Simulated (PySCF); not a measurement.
PySCF input (CCSD(T)/cc-pVDZ):

```python
from pyscf import gto, scf, mp, cc as ccmod

mol = gto.M(
    atom='''
    Si   -1.11042029   -0.08949484    0.26156597
    P     1.07640026    0.11080290   -0.26180823
    H    -1.90868884    0.17960327   -0.96650155
    H    -1.44256787    0.94929489    1.27566173
    H     1.17425847   -1.10142406   -0.99033351
    H     1.57687840   -0.43658982    0.94637320
    ''',
    basis='cc-pvdz',
    charge=0,
    spin=1,
    verbose=4,
)

mf = scf.UHF(mol)
mf.conv_tol = 1e-10
mf.max_cycle = 100
mf.kernel()
mo, _, stable, _ = mf.stability(return_status=True)
if not stable:
    mf.kernel(mf.make_rdm1(mo, mf.mo_occ))
mp2 = mp.MP2(mf, frozen=10).run()
cc = ccmod.CCSD(mf, frozen=10)
cc.max_cycle = 100
cc.kernel()
et = cc.ccsd_t()
print(f'E(CCSD(T)) = {cc.e_tot + et:.9f}')
```

End of the output:

```
Extra cycle  E= -631.95798444099  delta_E= -4.55e-13  |g|= 6.57e-07  |ddm|= 1.84e-06
converged SCF energy = -631.95798444099  <S^2> = 0.75793509  2S+1 = 2.0079194
uhf_internal: lowest eigs of H = [0.24099626 0.29444257 0.36379315]
<class 'pyscf.scf.uhf.UHF'> wavefunction is stable in the internal stability analysis

******** <class 'pyscf.mp.ump2.UMP2'> ********
nocc = (np.int64(7), np.int64(6)), nmo = (46, 46)
frozen orbitals 10
E(UMP2) = -632.169558141101  E_corr = -0.211573700111497
E(SCS-UMP2) = -632.177985494937  E_corr = -0.220001053946853
E_corr(same-spin) = -0.0391008302157031
E_corr(oppo-spin) = -0.172472869895794

******** <class 'pyscf.cc.uccsd.UCCSD'> ********
CC2 = 0
CCSD nocc = (np.int64(7), np.int64(6)), nmo = (46, 46)
frozen orbitals 10
max_cycle = 100
direct = 0
conv_tol = 1e-07
conv_tol_normt = 1e-06
diis_space = 6
diis_start_cycle = 0
diis_start_energy_diff = 1e+09
Init t2, MP2 energy = -0.211573700724896
Init E_corr(UCCSD) = -0.211573700725405
cycle = 1  E_corr(UCCSD) = -0.242943892046642  dE = -0.0313701913  norm(t1,t2) = 0.0734354
cycle = 2  E_corr(UCCSD) = -0.251079989777501  dE = -0.00813609773  norm(t1,t2) = 0.0266527
cycle = 3  E_corr(UCCSD) = -0.255200733610969  dE = -0.00412074383  norm(t1,t2) = 0.0134082
cycle = 4  E_corr(UCCSD) = -0.255235764556872  dE = -3.50309459e-05  norm(t1,t2) = 0.0040276
cycle = 5  E_corr(UCCSD) = -0.255124625112783  dE = 0.000111139444  norm(t1,t2) = 0.00239074
cycle = 6  E_corr(UCCSD) = -0.255159040835178  dE = -3.44157224e-05  norm(t1,t2) = 0.0009335
cycle = 7  E_corr(UCCSD) = -0.255166527141546  dE = -7.48630637e-06  norm(t1,t2) = 0.000323593
cycle = 8  E_corr(UCCSD) = -0.255165684116099  dE = 8.43025446e-07  norm(t1,t2) = 0.000134033
cycle = 9  E_corr(UCCSD) = -0.255166074522094  dE = -3.90405994e-07  norm(t1,t2) = 5.95322e-05
cycle = 10  E_corr(UCCSD) = -0.255165269573289  dE = 8.04948805e-07  norm(t1,t2) = 2.42902e-05
cycle = 11  E_corr(UCCSD) = -0.255164818334624  dE = 4.51238665e-07  norm(t1,t2) = 8.7263e-06
cycle = 12  E_corr(UCCSD) = -0.25516471717243  dE = 1.01162194e-07  norm(t1,t2) = 3.36325e-06
cycle = 13  E_corr(UCCSD) = -0.255164711582526  dE = 5.58990376e-09  norm(t1,t2) = 1.5143e-06
cycle = 14  E_corr(UCCSD) = -0.255164719501643  dE = -7.91911747e-09  norm(t1,t2) = 5.3945e-07
UCCSD converged
E(UCCSD) = -632.2131491604916  E_corr = -0.2551647195016434
UCCSD(T) correction = -0.00720409116430932
E(CCSD(T)) = -632.220353252
```
